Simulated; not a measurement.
PBE against PBE0 for Si(OEt)4, multiplicity 1. Each level is taken at its own relaxed geometries (where no basis is named, def2-SVP; DFT functionals carry a dispersion term only where D3 is named).

The structure compared is the lowest at PBE0 among those that both levels reach and that pass the checks made (modes over 15 cm⁻¹, clear bonding, no singlet with degenerate open orbitals and, where defined, T1 under 0.022 for singlets or 0.03 for open shells and <S²> within 0.1 of the pure value). Its geometry at PBE0:

```xyz
33

C     -0.5251    -1.4467     3.3653
C      0.0348    -0.3652     2.4713
O     -0.0583    -0.7702     1.1223
Si     0.0361     0.2153    -0.1924
O     -0.4771    -0.6736    -1.4771
C     -1.5855    -1.5474    -1.4947
C     -1.4789    -2.4766    -2.6811
O      1.5437     0.7543    -0.5649
C      2.5731    -0.0022    -1.1645
C      3.3352    -0.8264    -0.1474
O     -0.8669     1.5449     0.1522
C     -0.8608     2.7609    -0.5649
C     -1.5031     3.8438     0.2700
H     -0.4438    -1.1558     4.4237
H      0.0219    -2.3908     3.2217
H     -1.5857    -1.6286     3.1355
H      1.0931    -0.1707     2.7273
H     -0.5142     0.5816     2.6198
H     -1.6268    -2.1242    -0.5537
H     -2.5201    -0.9595    -1.5557
H     -1.4385    -1.9037    -3.6196
H     -2.3463    -3.1529    -2.7234
H     -0.5658    -3.0870    -2.6145
H      3.2519     0.7113    -1.6605
H      2.1538    -0.6537    -1.9521
H      4.1642    -1.3684    -0.6286
H      2.6759    -1.5645     0.3351
H      3.7557    -0.1793     0.6375
H     -1.4139     2.6352    -1.5144
H      0.1754     3.0380    -0.8285
H     -0.9431     3.9956     1.2050
H     -1.5248     4.7966    -0.2806
H     -2.5362     3.5699     0.5317
```
Charge 0, spin multiplicity 1.

```csv
quantity,PBE,PBE0,PBE − PBE0
"tetrahedral (S4) above tetrahedral (C1) [another conformation, C–C–O–Si torsions 165° against 83/162/163/164°] (kcal/mol)",0.3,0.2,+0.1
mean C–C bond (Å),1.521,1.512,+0.009
mean C–H bond (Å),1.111,1.102,+0.009
mean O–C bond (Å),1.428,1.412,+0.016
mean O–Si bond (Å),1.662,1.644,+0.018
highest mode (cm⁻¹),3072,3163,-92
harmonic zero-point energy (kcal/mol),173.52,179.60,-6.08
```

Energy differences are electronic, without zero-point terms. The ab initio and DFT runs are restricted. Only some starts were tried; other isomers or loose complexes may lie lower. Modes are matched by rank, not by symmetry. 

PBE0 is itself an approximate functional, so these are differences between two approximations. Differences are taken before rounding.
Bonds are judged by distance (1.2 times the sum of covalent radii, 1.32 for bridging hydrogen, 1.5 where pieces are held stiffly; atoms across a flat four-ring of two O, N, S or halogen bridges, and doubly bridged s-block atoms, are not joined).
